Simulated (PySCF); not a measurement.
Order these species by their calculated properties.

Species are written as SMILES; each is one conformer at its optimised geometry, gas phase, non-relativistic unless stated. Electronic properties by PySCF.

The conformers computed, where there is a choice (atom-mapped SMILES and torsion angles):
- `[CH:1]#[C:2][SiH2:3][c:4]1[cH:5][cH:6][cH:7][cH:8][cH:9]1`: C2–Si3–C4–C5 27°
- `[CH3:1][O:2][C@@H:3]1[CH2:4][C@H:5]1[C:6]([NH2:7])[O-:8]`: C1–O2–C3–C4 144°, C4–C5–C6–N7 41°, H–N7–C6–C5 -63°, H–N7–C6–C5 -178°
- `[CH2:1][CH2:2][NH:3][SiH3:4]`: C1–C2–N3–Si4 -85°
- `[CH2:1][CH+:2][CH2:3][CH:4]=[CH2:5]`: C1–C2–C3–C4 -90°, C2–C3–C4–C5 -90°
- `[CH2:1]=[CH:2]/[C:3](=[C:4]/[S-:5])[CH2:6][F:7]`: C1–C2–C3–C4 -178°, C2–C3–C6–F7 63°
- `[F:1][C:2]([CH:3]([F:4])[F:5])[C:6]([Cl:7])([Cl:8])[Cl:9]`: F1–C2–C3–F4 -117°, F1–C2–C6–Cl7 38°
- `[CH3:1][NH:2][C:3]([O-:4])[C@H:5]([CH3:6])[CH:7]=[O:8]`: C1–N2–C3–O4 -16°, N2–C3–C5–C6 45°, C3–C5–C7–O8 79°

Question: Rank by smallest rotational constant, lowest first (GFN2-xTB).
A. `C1[C@@H]([C]([O-])N)[C@@H]1OC` [radical]
B. `C=C/C(=[C]/[S-])CF` [radical]
C. `[CH2]CN[SiH3]` [radical]
D. `[CH2][CH+]CC=C` [radical]
E. `c1ccccc1[SiH2]C#C`

Answer: E (0.686 GHz), B (0.989 GHz), A (1.106 GHz), C (2.886 GHz), D (3.111 GHz).

Give the two extremes of that set in cm⁻¹.

`C#C[SiH2]c1ccccc1`: 0.0229 cm⁻¹; `[CH2][CH+]CC=C` [charge +1 and doublet state]: 0.1038 cm⁻¹.

Question: Rank by isotropic g value, highest first (unrestricted B3LYP/pcH-1, mean-field spin–orbit at GFN2-xTB geometries).
A. `CO[C@@H]1C[C@H]1[C](N)[O-]` [radical]
B. `CN[C]([O-])[C@H](C)C=O` [radical]
C. `F[C](C(F)F)C(Cl)(Cl)Cl` [radical]
D. `[CH2][CH+]CC=C` [radical]

Answer: B (2.00474), C (2.00362), A (2.00330), D (2.00243).

By how much do the two ends of that ranking differ?

By 0.00231, between `CN[C]([O-])[C@H](C)C=O` [charge -1 and doublet state] and `[CH2][CH+]CC=C` [charge +1 and doublet state].

Timing: 7 timed runs behind this (inputs of 10 to 17 atoms) took 18 s to 2.6 min of wall time each (median 83 s), on one thread of various Arm Neoverse and Intel Xeon processors. The hosts were shared, so the times are rough.
